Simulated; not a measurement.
Tetracene (C18H12). Charge 0, multiplicity 1. Geometry PBE-D4/def2-SVP.

```xyz
30

C     4.8245   -0.0848    1.1724
C     4.5114   -1.4469    1.4872
C     3.2293   -1.9262    1.3194
C     2.1809   -1.0774    0.8275
C     0.8687   -1.5372    0.6465
C    -0.1597   -0.6942    0.1608
C    -1.4868   -1.1509   -0.0249
C    -2.4999   -0.3096   -0.5067
C    -3.8479   -0.7653   -0.6979
C    -4.8243    0.0845   -1.1734
C    -4.5112    1.4467   -1.4878
C    -3.2294    1.9263   -1.3191
C    -2.1811    1.0776   -0.8269
C    -0.8689    1.5376   -0.6455
C     0.1595    0.6945   -0.1598
C     1.4866    1.1511    0.0256
C     2.4998    0.3097    0.5070
C     3.8481    0.7652    0.6974
H     5.8534    0.2799    1.3127
H     5.3038   -2.1106    1.8652
H     2.9862   -2.9729    1.5607
H     0.6281   -2.5849    0.8885
H    -1.7277   -2.1985    0.2168
H    -4.0861   -1.8129   -0.4556
H    -5.8530   -0.2805   -1.3145
H    -5.3036    2.1103   -1.8663
H    -2.9864    2.9730   -1.5602
H    -0.6283    2.5852   -0.8875
H     1.7276    2.1987   -0.2163
H     4.0864    1.8126    0.4547
```

B3LYP takes the VWN-RPA correlation. Single mean-field runs in def2-TZVP are fitted with def2-universal-jkfit. The restricted singlet is unstable towards broken spin symmetry in Hartree–Fock (as tested in another run); at HF/STO-3G this wasn't settled.

Question: Estimate the orbital energies around the gap (eV) with HF/STO-3G, PBE-D4/def2-SVP, PBE-D4/def2-TZVP, r2SCAN-D4/def2-TZVP, B3LYP-D4/6-31G.

Answer: 
```json
{"orbital": "HOMO−13", "HF/STO-3G": "-13.32", "PBE-D4/def2-SVP": "-9.61", "PBE-D4/def2-TZVP": "-9.63", "r2SCAN-D4/def2-TZVP": "-10.01", "B3LYP-D4/6-31G": "-10.88"}
{"orbital": "HOMO−12", "HF/STO-3G": "-12.59", "PBE-D4/def2-SVP": "-9.34", "PBE-D4/def2-TZVP": "-9.39", "r2SCAN-D4/def2-TZVP": "-9.75", "B3LYP-D4/6-31G": "-10.28"}
{"orbital": "HOMO−11", "HF/STO-3G": "-12.27", "PBE-D4/def2-SVP": "-8.73", "PBE-D4/def2-TZVP": "-8.77", "r2SCAN-D4/def2-TZVP": "-9.12", "B3LYP-D4/6-31G": "-9.94"}
{"orbital": "HOMO−10", "HF/STO-3G": "-12.27", "PBE-D4/def2-SVP": "-8.73", "PBE-D4/def2-TZVP": "-8.75", "r2SCAN-D4/def2-TZVP": "-9.09", "B3LYP-D4/6-31G": "-9.91"}
{"orbital": "HOMO−9", "HF/STO-3G": "-11.31", "PBE-D4/def2-SVP": "-8.38", "PBE-D4/def2-TZVP": "-8.44", "r2SCAN-D4/def2-TZVP": "-8.74", "B3LYP-D4/6-31G": "-9.19"}
{"orbital": "HOMO−8", "HF/STO-3G": "-11.04", "PBE-D4/def2-SVP": "-8.07", "PBE-D4/def2-TZVP": "-8.09", "r2SCAN-D4/def2-TZVP": "-8.39", "B3LYP-D4/6-31G": "-9.18"}
{"orbital": "HOMO−7", "HF/STO-3G": "-11.00", "PBE-D4/def2-SVP": "-8.01", "PBE-D4/def2-TZVP": "-8.02", "r2SCAN-D4/def2-TZVP": "-8.31", "B3LYP-D4/6-31G": "-9.14"}
{"orbital": "HOMO−6", "HF/STO-3G": "-10.77", "PBE-D4/def2-SVP": "-7.77", "PBE-D4/def2-TZVP": "-7.80", "r2SCAN-D4/def2-TZVP": "-8.07", "B3LYP-D4/6-31G": "-8.85"}
{"orbital": "HOMO−5", "HF/STO-3G": "-9.77", "PBE-D4/def2-SVP": "-7.54", "PBE-D4/def2-TZVP": "-7.59", "r2SCAN-D4/def2-TZVP": "-7.85", "B3LYP-D4/6-31G": "-8.29"}
{"orbital": "HOMO−4", "HF/STO-3G": "-8.86", "PBE-D4/def2-SVP": "-7.15", "PBE-D4/def2-TZVP": "-7.21", "r2SCAN-D4/def2-TZVP": "-7.44", "B3LYP-D4/6-31G": "-7.79"}
{"orbital": "HOMO−3", "HF/STO-3G": "-8.61", "PBE-D4/def2-SVP": "-6.88", "PBE-D4/def2-TZVP": "-6.93", "r2SCAN-D4/def2-TZVP": "-7.15", "B3LYP-D4/6-31G": "-7.53"}
{"orbital": "HOMO−2", "HF/STO-3G": "-6.77", "PBE-D4/def2-SVP": "-6.07", "PBE-D4/def2-TZVP": "-6.12", "r2SCAN-D4/def2-TZVP": "-6.27", "B3LYP-D4/6-31G": "-6.48"}
{"orbital": "HOMO−1", "HF/STO-3G": "-6.56", "PBE-D4/def2-SVP": "-5.87", "PBE-D4/def2-TZVP": "-5.92", "r2SCAN-D4/def2-TZVP": "-6.07", "B3LYP-D4/6-31G": "-6.36"}
{"orbital": "HOMO", "HF/STO-3G": "-4.39", "PBE-D4/def2-SVP": "-4.59", "PBE-D4/def2-TZVP": "-4.64", "r2SCAN-D4/def2-TZVP": "-4.72", "B3LYP-D4/6-31G": "-4.87"}
{"orbital": "LUMO", "HF/STO-3G": "3.65", "PBE-D4/def2-SVP": "-2.97", "PBE-D4/def2-TZVP": "-3.04", "r2SCAN-D4/def2-TZVP": "-3.00", "B3LYP-D4/6-31G": "-2.12"}
{"orbital": "LUMO+1", "HF/STO-3G": "6.15", "PBE-D4/def2-SVP": "-1.52", "PBE-D4/def2-TZVP": "-1.61", "r2SCAN-D4/def2-TZVP": "-1.46", "B3LYP-D4/6-31G": "-0.46"}
{"orbital": "LUMO+2", "HF/STO-3G": "6.32", "PBE-D4/def2-SVP": "-1.37", "PBE-D4/def2-TZVP": "-1.47", "r2SCAN-D4/def2-TZVP": "-1.31", "B3LYP-D4/6-31G": "-0.35"}
{"orbital": "LUMO+3", "HF/STO-3G": "8.52", "PBE-D4/def2-SVP": "-0.47", "PBE-D4/def2-TZVP": "-0.65", "r2SCAN-D4/def2-TZVP": "-0.42", "B3LYP-D4/6-31G": "0.76"}
{"orbital": "LUMO+4", "HF/STO-3G": "8.84", "PBE-D4/def2-SVP": "-0.01", "PBE-D4/def2-TZVP": "-0.32", "r2SCAN-D4/def2-TZVP": "-0.05", "B3LYP-D4/6-31G": "1.22"}
{"orbital": "LUMO+5", "HF/STO-3G": "9.97", "PBE-D4/def2-SVP": "0.00", "PBE-D4/def2-TZVP": "-0.11", "r2SCAN-D4/def2-TZVP": "0.15", "B3LYP-D4/6-31G": "1.34"}
```

Timing: 5 timed runs behind this (inputs of 30 atoms) took 1.4 to 18 s of wall time each (median 4.7 s), on 8 threads of Intel Xeon Platinum 8259CL. For example: B3LYP-D4/6-31G single point, 4.4 s; PBE-D4/def2-SVP single point, 4.7 s; PBE-D4/def2-TZVP single point, 11 s; r2SCAN-D4/def2-TZVP single point, 18 s. Launch command: `dft run in.yaml --threads 8 --pin off --events-out ev --progress --plain --max-ram 19148MiB`. Each time covers all that its run computed. The hosts were shared, so the times are rough. The program was a development build.
